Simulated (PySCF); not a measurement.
**Continuum solvent and chemical shifts**

Geometry:
| atom | x (Å) | y (Å) | z (Å) |
| --- | --- | --- | --- |
| C1 | 2.989 | 1.096 | -0.325 |
| O2 | 1.900 | 0.568 | 0.354 |
| C3 | 1.747 | -0.830 | 0.201 |
| B4 | 0.438 | -1.356 | 0.988 |
| N5 | -0.817 | -0.564 | 0.384 |
| C6 | -0.938 | 0.748 | 0.637 |
| C7 | -1.971 | 1.500 | 0.095 |
| C8 | -2.906 | 0.876 | -0.726 |
| C9 | -2.770 | -0.486 | -0.982 |
| C10 | -1.709 | -1.172 | -0.409 |
| H11 | 3.949 | 0.667 | 0.028 |
| H12 | 3.014 | 2.184 | -0.153 |
| H13 | 2.928 | 0.916 | -1.418 |
| H14 | 2.640 | -1.359 | 0.594 |
| H15 | 1.700 | -1.073 | -0.885 |
| H16 | 0.468 | -1.071 | 2.180 |
| H17 | 0.230 | -2.548 | 0.787 |
| H18 | -0.162 | 1.170 | 1.275 |
| H19 | -2.035 | 2.565 | 0.323 |
| H20 | -3.733 | 1.443 | -1.160 |
| H21 | -3.478 | -1.022 | -1.617 |
| H22 | -1.540 | -2.239 | -0.566 |

GIAO PBE0/pcSseg-1 in PySCF on one PBE0-D3(BJ)/def2-SVP conformer, non-relativistic, equivalent nuclei averaged. Solvents enter as an IEF-PCM continuum (methanol with ε = 32.6, dimethylsulfoxide with ε = 46.8) around the gas-phase geometry. Shifts are referred to TMS, BF3·OEt2 computed in the same medium.

Gas phase, δ in ppm: C6/C10 154.9, C8 143.6, C7/C9 128.3, C3 73.7, C1 61.8, B4 -10.1, H18/H22 9.09, H20 7.83, H19/H21 7.34, H11/H12/H13 3.15, H16/H17 3.06, H14/H15 2.80. Dipole moment 5.66 D.

Question: How does each δ change in the continuum?

Answer: 
| atoms | environment | Δδ, methanol | Δδ, dimethylsulfoxide |
| --- | --- | --- | --- |
| C6/C10 | aromatic CH next to a ring nitrogen | +0.3 | +0.3 |
| C8 | aromatic CH | +5.3 | +5.4 |
| C7/C9 | aromatic CH | +3.7 | +3.7 |
| C3 | sp3 CH2 bonded to B and O | -0.2 | -0.2 |
| C1 | methyl carbon bonded to O | +0.8 | +0.8 |
| B4 | boron bonded to C, N, 2 H | -0.9 | -0.9 |
| H18/H22 | hydrogen on an aromatic CH next to a ring nitrogen | -0.14 | -0.15 |
| H20 | hydrogen on an aromatic CH | +0.51 | +0.52 |
| H19/H21 | hydrogen on an aromatic CH | +0.46 | +0.46 |
| H11/H12/H13 | hydrogen on a methyl carbon bonded to O | +0.09 | +0.09 |
| H16/H17 | hydrogen on a boron bonded to C, N | -0.40 | -0.41 |
| H14/H15 | hydrogen on an sp3 CH2 bonded to B and O | -0.05 | -0.05 |

Changes are relative to the gas phase. The dipole moment becomes 7.39 D in methanol, 7.42 D in dimethylsulfoxide.

Question: Which of the listed nuclei move most (in ppm), and what does the model miss? (N and O are left out, as their reference compounds move with the solvent too.)

Answer: C8 (aromatic CH, +5.4 ppm) in dimethylsulfoxide. A continuum only polarises the solute; specific hydrogen bonds, the anisotropy of aromatic solvents and changes of geometry or conformer are outside it.

Timing: 3 timed runs behind this (PBE0/pcSseg-1 NMR shielding; inputs of 22 atoms) needed 49 to 65 s of wall time each, on one thread of Arm Neoverse V2. The hosts were shared with other jobs.
